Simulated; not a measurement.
Calculated with an electronic-structure code (gas phase, PBE0-D4/def2-TZVP geometries, no zero-point term in ΔE). CCSD(T)/CBS is the MP2 limit (def2-TZVPP, def2-QZVPP) plus CCSD(T) − MP2 in def2-TZVPP, frozen cores. Functionals use def2-TZVPP. B3LYP here is the variant with VWN-RPA as its local correlation; programs differ in this. Elements past krypton have def2 core potentials. For As, Br, Sn outer-core shells are correlated without core-valence functions, which leaves a few kJ/mol of doubt a bond. Scalar relativity is left out up to krypton. Each species was taken in one conformer, which may not be the lowest.

Consider the substitution at a C–As bond: `C[As]1C[SiH2]1` + `[OH][SnH]([OH])[Br]` → `C[O][SnH]([OH])[Br]` + `C1[SiH2][AsH]1`.

`C[As]1C[SiH2]1`:

Z-matrix (Å, degrees):
```
C
As 1 1.980
H 1 1.091 2 108.4
H 1 1.090 2 108.8 3 118.4
H 1 1.090 2 112.3 3 -120.8
C 2 2.036 1 96.4 3 88.2
Si 2 2.312 1 95.8 3 138.3
H 6 1.086 2 112.2 1 -153.6
H 6 1.086 2 114.0 1 -24.0
H 7 1.480 2 120.4 1 161.6
H 7 1.481 2 118.9 1 12.7
```

`[OH][SnH]([OH])[Br]`:

```xyz
7

O     1.145   -1.226   -0.004
Sn   -0.455   -0.136   -0.236
O     0.120    1.593   -0.909
Br   -1.400    0.116    2.036
H     1.263   -1.513    0.906
H    -1.563   -0.774   -1.340
H     0.890    1.941   -0.452
```

`C[O][SnH]([OH])[Br]`:

```xyz
10

C     1.467   -0.346    0.890
O     0.717   -0.470   -0.297
Sn   -0.853    0.620   -0.660
O    -1.847   -0.399   -1.978
Br   -2.108    0.751    1.468
H     2.034    0.593    0.923
H     0.841   -0.403    1.788
H     2.181   -1.173    0.920
H    -0.547    2.164   -1.288
H    -1.886   -1.336   -1.768
```

`C1[SiH2][AsH]1`:

```xyz
8

C    -0.343   -0.888    0.171
Si    0.917    0.417   -0.150
As   -1.252    0.562   -0.951
H    -0.764   -1.027    1.161
H    -0.274   -1.815   -0.390
H     2.006    0.098   -1.100
H     1.341    1.272    0.979
H    -1.632    1.381    0.279
```

```json
{"level": "PBE-D4", "ΔE (kcal/mol)": "16.3", "difference from CCSD(T)/CBS": "-0.4"}
{"level": "r2SCAN-D4", "ΔE (kcal/mol)": "16.3", "difference from CCSD(T)/CBS": "-0.4"}
{"level": "PBE0-D4", "ΔE (kcal/mol)": "16.4", "difference from CCSD(T)/CBS": "-0.3"}
{"level": "B3LYP-D4", "ΔE (kcal/mol)": "15.2", "difference from CCSD(T)/CBS": "-1.5"}
{"level": "ωB97X-V", "ΔE (kcal/mol)": "15.4", "difference from CCSD(T)/CBS": "-1.3"}
{"level": "ωB97M-V", "ΔE (kcal/mol)": "16.3", "difference from CCSD(T)/CBS": "-0.4"}
{"level": "B2PLYP", "ΔE (kcal/mol)": "16.0", "difference from CCSD(T)/CBS": "-0.7"}
{"level": "PBE", "ΔE (kcal/mol)": "16.0", "difference from CCSD(T)/CBS": "-0.7"}
{"level": "r2SCAN", "ΔE (kcal/mol)": "16.2", "difference from CCSD(T)/CBS": "-0.5"}
{"level": "PBE0", "ΔE (kcal/mol)": "16.1", "difference from CCSD(T)/CBS": "-0.6"}
{"level": "B3LYP", "ΔE (kcal/mol)": "14.6", "difference from CCSD(T)/CBS": "-2.1"}
{"level": "HF/def2-TZVPP", "ΔE (kcal/mol)": "13.1", "difference from CCSD(T)/CBS": "-3.6"}
{"level": "MP2/def2-TZVPP", "ΔE (kcal/mol)": "18.8", "difference from CCSD(T)/CBS": "2.1"}
{"level": "SCS-MP2/def2-TZVPP", "ΔE (kcal/mol)": "17.1", "difference from CCSD(T)/CBS": "0.4"}
{"level": "CCSD/def2-TZVPP", "ΔE (kcal/mol)": "16.2", "difference from CCSD(T)/CBS": "-0.5"}
{"level": "CCSD(T)/def2-TZVPP", "ΔE (kcal/mol)": "16.7", "difference from CCSD(T)/CBS": "0.0"}
{"level": "HF/def2-QZVPP", "ΔE (kcal/mol)": "12.9", "difference from CCSD(T)/CBS": "-3.8"}
{"level": "MP2/def2-QZVPP", "ΔE (kcal/mol)": "18.7", "difference from CCSD(T)/CBS": "2.0"}
{"level": "SCS-MP2/def2-QZVPP", "ΔE (kcal/mol)": "17.2", "difference from CCSD(T)/CBS": "0.5"}
{"level": "HF/CBS(def2)", "ΔE (kcal/mol)": "12.9", "difference from CCSD(T)/CBS": "-3.8"}
{"level": "MP2/CBS(def2)", "ΔE (kcal/mol)": "18.8", "difference from CCSD(T)/CBS": "2.1"}
{"level": "CCSD/CBS(def2)", "ΔE (kcal/mol)": "16.3", "difference from CCSD(T)/CBS": "-0.4"}
{"level": "CCSD(T)/CBS", "ΔE (kcal/mol)": "16.7", "difference from CCSD(T)/CBS": "0"}
```

Largest T1 diagnostic among the species: 0.012.

In def2-TZVPP, CCSD(T) changes the Hartree–Fock value by +3.6 kcal/mol (the triples alone add +0.4 kcal/mol) and MP2 changes it by +5.7 kcal/mol.

CCSD(T)/CBS has its own doubt, a few kJ/mol and more with outer-core shells, so smaller differences from it don't rank the levels.

Wall-clock times of runs on species here (7 to 11 atoms): PBE-D4/def2-TZVPP single point (4 runs), 2.2 to 5 s each on 2 to 4 threads; r2SCAN-D4/def2-TZVPP single point (4 runs), 4.7 to 8.5 s each on 2 to 4 threads; wB97X-V/def2-TZVPP single point (4 runs), 7.5 to 15 s each on 2 to 4 threads; wB97M-V/def2-TZVPP single point (4 runs), 11 to 23 s each on 2 to 4 threads; PBE0-D4/def2-TZVP relaxation (4 runs), 17 to 50 s each on 2 to 4 threads, plus one NVIDIA H100 GPU for 2 of the runs; PBE0-D4/def2-TZVP vibrational analysis (2 runs), 82 to 96 s each on 2 threads, plus one NVIDIA H100 GPU for one of the runs. They ran on various AMD EPYC, Arm Neoverse and Intel Xeon processors. The hosts and some GPUs were shared, and the program was a development build.
